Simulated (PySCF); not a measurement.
Method used: PySCF, delta-SCF UKS SCAN, pcX-2 on the ionised atom (unc-x2c-TZVPall on a metal), pcseg-1 elsewhere, spin-free X2C. Geometries: PBE0-D3(BJ)/def2-SVP; isolated species, one conformer each. Kα1 is taken as the energy difference of the 1s-hole and 2p3/2-hole states at the ground state's geometry. The 2p values aren't plain energy differences: one relaxed spin-free 2p hole is combined with a matrix within the shell (ground-state 2p orbital-energy differences and spin–orbit coupling). 2p3/2, the mean of its two sublevels, lies a third of the splitting below the shell's mean and 2p1/2 two thirds above it; the statistical areas are 2:1.

```csv
site,Cl 2p3/2 (eV)
chlorine in `[PH3]->[Cu][Cl]`,203.74
chlorine in `CC(C)=[O]->[Ga]([Cl])([Cl])[Cl]`,205.24
chlorine in `[F][Ge]([F])([Cl])[Cl]`,207.27
```

Task: What are the Cl 1s binding energies, and the Kα1 emission energies that follow?

Result: 
| site | bonded to | 1s (eV) | 2p3/2 (eV) | Kα1 = 1s − 2p3/2 (eV) |
| --- | --- | --- | --- | --- |
| chlorine in `[PH3]->[Cu][Cl]` | Cu | 2826.38 | 203.74 | 2622.64 |
| chlorine in `CC(C)=[O]->[Ga]([Cl])([Cl])[Cl]` | Ga | 2827.83 | 205.24 | 2622.59 |
| chlorine in `[F][Ge]([F])([Cl])[Cl]` | Ge | 2829.87 | 207.27 | 2622.60 |

Ranges: 1s 3.49 eV, 2p3/2 3.53 eV, Kα1 0.05 eV. A straight-line fit of 1s on 2p3/2 has slope 0.99.

Time and hardware: 3 timed runs behind this (inputs of 5 to 14 atoms) needed 6.3 to 81 s of wall time each, on one thread of Arm Neoverse V1 (where recorded). Some hosts were shared with other jobs, which can slow a run.
